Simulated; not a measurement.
The astatine anion At- inside a hard spherical wall (all orbitals vanish at R), configuration held at [Rn] and not refilled when levels cross. Calculated with a radial shooting solver on a logarithmic mesh with Libxc functionals: scalar-relativistic Kohn-Sham, PBE, spin-polarised, spherical densities, finite nucleus; Fermi nuclear charge, rms radius 5.5391 fm. Eigenvalues in eV for spin up, with the zero of energy where the potential of the charges vanishes at infinity; a dash marks a level that is unbound or too diffuse for the functional's potential to be trusted. A positive occupied level is held by the wall or, in an anion where self-interaction has pushed it up, behind a barrier. The pressure on the wall is -dE/dV.

[
 {"R (bohr)": "20", "E (hartree)": "-22860.0558", "kinetic (hartree)": "26097.360", "e(5p)": "-109.43", "e(5d)": "-32.230", "e(6s)": "-12.168", "e(6p)": "-0.043", "e(7s, empty)": "2.295", "e(6d, empty)": "2.909", "pressure (GPa)": "< 0.0001"},
 {"R (bohr)": "15", "E (hartree)": "-22860.0557", "kinetic (hartree)": "26097.361", "e(5p)": "-109.42", "e(5d)": "-32.222", "e(6s)": "-12.161", "e(6p)": "-0.037", "e(7s, empty)": "2.828", "e(6d, empty)": "3.993", "pressure (GPa)": "0.000289"},
 {"R (bohr)": "8", "E (hartree)": "-22860.0443", "kinetic (hartree)": "26097.431", "e(5p)": "-108.80", "e(5d)": "-31.604", "e(6s)": "-11.604", "e(6p)": "0.466", "e(7s, empty)": "5.865", "e(6d, empty)": "8.095", "pressure (GPa)": "0.393"},
 {"R (bohr)": "7", "E (hartree)": "-22860.0256", "kinetic (hartree)": "26097.534", "e(5p)": "-108.18", "e(5d)": "-30.994", "e(6s)": "-11.077", "e(6p)": "0.963", "e(7s, empty)": "7.642", "e(6d, empty)": "9.621", "pressure (GPa)": "1.44"},
 {"R (bohr)": "3.5", "E (hartree)": "-22858.1700", "kinetic (hartree)": "26105.397", "e(5p)": "-92.107", "e(5d)": "-15.657", "e(6s)": "2.327", "e(6p)": "17.327", "e(7s, empty)": "55.699", "e(6d, empty)": "38.663", "pressure (GPa)": "531"},
 {"R (bohr)": "2.5", "E (hartree)": "-22850.0825", "kinetic (hartree)": "26136.224", "e(5p)": "-65.233", "e(5d)": "9.414", "e(6s)": "33.775", "e(6p)": "58.701", "e(7s, empty)": "161.09", "e(6d, empty)": "99.379", "pressure (GPa)": "7140"},
 {"R (bohr)": "2", "E (hartree)": "-22831.7246", "kinetic (hartree)": "26201.360", "e(5p)": "-30.611", "e(5d)": "44.691", "e(6s)": "92.329", "e(6p)": "132.32", "e(7s, empty)": "321.78", "e(6d, empty)": "193.49", "pressure (GPa)": "37800"}
]

Cost: 7 timed runs behind this took 0.27 to 0.3 s of wall time each (median 0.29 s), on one thread (processor not recorded).
